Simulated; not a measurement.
Task: The mean radii <r> (bohr) of the occupied orbitals of an atom or ion are listed with their occupations. All-electron calculation, Dirac Kohn-Sham, PBE, spin-unpolarised, spherical densities, point nucleus. Program: a radial shooting solver on a logarithmic mesh with Libxc functionals.

| orbital | occ. | <r> |
|---|---|---|
| 1s1/2 | 2 | 0.01237 |
| 2s1/2 | 2 | 0.05106 |
| 2p1/2 | 2 | 0.04099 |
| 2p3/2 | 4 | 0.05209 |
| 3s1/2 | 2 | 0.1334 |
| 3p1/2 | 2 | 0.1249 |
| 3p3/2 | 4 | 0.1448 |
| 3d3/2 | 4 | 0.1244 |
| 3d5/2 | 6 | 0.1301 |
| 4s1/2 | 2 | 0.2884 |
| 4p1/2 | 2 | 0.2858 |
| 4p3/2 | 4 | 0.3240 |
| 4d3/2 | 4 | 0.3183 |
| 4d5/2 | 6 | 0.3293 |
| 4f5/2 | 6 | 0.3132 |
| 4f7/2 | 8 | 0.3185 |
| 5s1/2 | 2 | 0.5895 |
| 5p1/2 | 2 | 0.6090 |
| 5p3/2 | 4 | 0.6898 |
| 5d3/2 | 4 | 0.7583 |
| 5d5/2 | 6 | 0.7863 |
| 6s1/2 | 2 | 1.305 |
| 6p1/2 | 2 | 1.462 |
| 6p3/2 | 4 | 1.745 |
| 5f5/2 | 6 | 1.185 |
| 7s1/2 | 2 | 3.941 |
| 5f7/2 | 4 | 1.242 |

Name the element and its charge. Open shells, if any, fill j = l - 1/2 first.

Result: Z = 98, californium, charge 0: Cf in [Rn] 5f10 7s2. The 1s radius gives Z: for a bare nucleus <r> = (2 gamma + 1)/(2Z) with gamma = sqrt(1 - (Z/c)^2), 0.01223 bohr for Z = 98, and screening makes it slightly larger (0.01237 here). The occupations add up to 98, and the charge is Z minus that.

Run time: the calculation behind this took 0.23 s (wall time) on one thread (processor not recorded).
